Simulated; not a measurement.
Removal energies from the francium ion Fr11+, [Xe] 4f14 5d8, by Delta-SCF beside the eigenvalue of the level emptied. Calculated with a radial shooting solver on a logarithmic mesh with Libxc functionals: non-relativistic Kohn-Sham, PBE, spin-polarised, spherical densities, point nucleus. Open shells are filled with parallel spins first.

removed from,final configuration,Delta-SCF (eV),-eigenvalue (eV)
5d,[Xe] 4f14 5d7,227.60,216.57
5p,[Kr] 4d10 4f14 5s2 5p5 5d8,302.92,290.91
5s,[Kr] 4d10 4f14 5s1 5p6 5d8,346.26,333.84
4f,[Xe] 4f13 5d8,459.01,437.22

Cost: 5 timed runs behind this needed 0.18 s of wall time each, on one thread (processor not recorded).
